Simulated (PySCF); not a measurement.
The PySCF input:
```python
from pyscf import gto, scf, mp

mol = gto.Mole()
mol.atom = '''
    O     1.412777   -0.152744   -0.328451
    S     0.175328   -0.006149    0.328915
    F    -0.664628    1.263810   -0.187633
    F    -0.902868   -1.117107   -0.105148
'''
mol.basis = '6-31g'
mol.charge = 2
mol.spin = 0
mol.verbose = 5
mol.build()

mf = scf.RHF(mol)
mf.kernel()

pt = mp.MP2(mf)
pt.kernel()
print('E(MP2) = %.10f' % pt.e_tot)
```

Q: What does this run give for the SCF-reference HOMO-LUMO gap, nuclear repulsion energy, MP2 correlation energy, SCF-reference HOMO energy, number of basis functions?

A: 
```
Quantity                           Value
---------------------------  -----------
SCF-reference HOMO-LUMO gap     12.81 eV
nuclear repulsion energy     191.0264 Eh
MP2 correlation energy        -0.4967 Eh
SCF-reference HOMO energy      -33.72 eV
number of basis functions             40
```
